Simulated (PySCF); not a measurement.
C2H3BF2O, SMILES F/C=C/B(F)O. Atoms are numbered in the order given.

```xyz
9

O     -0.7666     2.2055     0.0000
B     -0.0166     1.0829     0.0000
F      1.3059     1.2596     0.0000
C     -0.5866    -0.3606     0.0000
C      0.2469    -1.4030     0.0000
F     -0.1629    -2.6601     0.0000
H     -1.7113     2.0287     0.0000
H     -1.6599    -0.5802     0.0000
H      1.3393    -1.3213     0.0000
```

The structure is a stationary point at PBE0-D3(BJ)/def2-SVP. The structure was generated by enumeration; whether it is a known compound was not checked. Other conformers were not sampled.

Level of theory: PBE/def2-TZVP (PySCF).

ESP charges are fitted to the potential on shells at 1.4 to 2.0 van der Waals radii. Atomic charges (e):

```json
[
 {"atom": "O1", "meta-Löwdin": "-0.48", "Löwdin": "0.24", "IAO": "-0.52", "Mulliken": "-0.34", "ESP fit": "…"},
 {"atom": "B2", "meta-Löwdin": "0.47", "Löwdin": "-0.94", "IAO": "0.56", "Mulliken": "0.33", "ESP fit": "0.61"},
 {"atom": "F3", "meta-Löwdin": "-0.29", "Löwdin": "0.35", "IAO": "-0.31", "Mulliken": "-0.23", "ESP fit": "…"},
 {"atom": "C4", "meta-Löwdin": "-0.32", "Löwdin": "-0.13", "IAO": "-0.40", "Mulliken": "-0.25", "ESP fit": "-0.60"},
 {"atom": "C5", "meta-Löwdin": "0.21", "Löwdin": "-0.25", "IAO": "0.20", "Mulliken": "0.10", "ESP fit": "…"},
 {"atom": "F6", "meta-Löwdin": "-0.22", "Löwdin": "0.22", "IAO": "-0.23", "Mulliken": "-0.13", "ESP fit": "…"},
 {"atom": "H7", "meta-Löwdin": "0.36", "Löwdin": "0.21", "IAO": "0.38", "Mulliken": "0.32", "ESP fit": "0.41"},
 {"atom": "H8", "meta-Löwdin": "0.13", "Löwdin": "0.16", "IAO": "0.16", "Mulliken": "0.10", "ESP fit": "0.22"},
 {"atom": "H9", "meta-Löwdin": "0.13", "Löwdin": "0.14", "IAO": "0.16", "Mulliken": "0.12", "ESP fit": "0.10"}
]
```

Task: Some entries are withheld; supply them. (Estimate from the structure and the level; the computed values follow.)

Result: 
- O1, ESP fit: -0.58
- F3, ESP fit: -0.25
- C5, ESP fit: 0.22
- F6, ESP fit: -0.13

Task: Give the Mayer and Wiberg (Löwdin basis) orders of the bonds. (An estimate is asked for; the answer gives what the named calculation found.)

Result: 
| bond | Mayer | Wiberg |
|---|---|---|
| O1–B2 | 1.40 | 2.04 |
| B2–F3 | 1.18 | 2.05 |
| B2–C4 | 1.04 | 1.22 |
| C4–C5 | 1.79 | 1.99 |
| C5–F6 | 1.11 | 1.83 |
| O1–H7 | 0.88 | 0.94 |
| C4–H8 | 0.92 | 0.80 |
| C5–H9 | 0.96 | 0.85 |
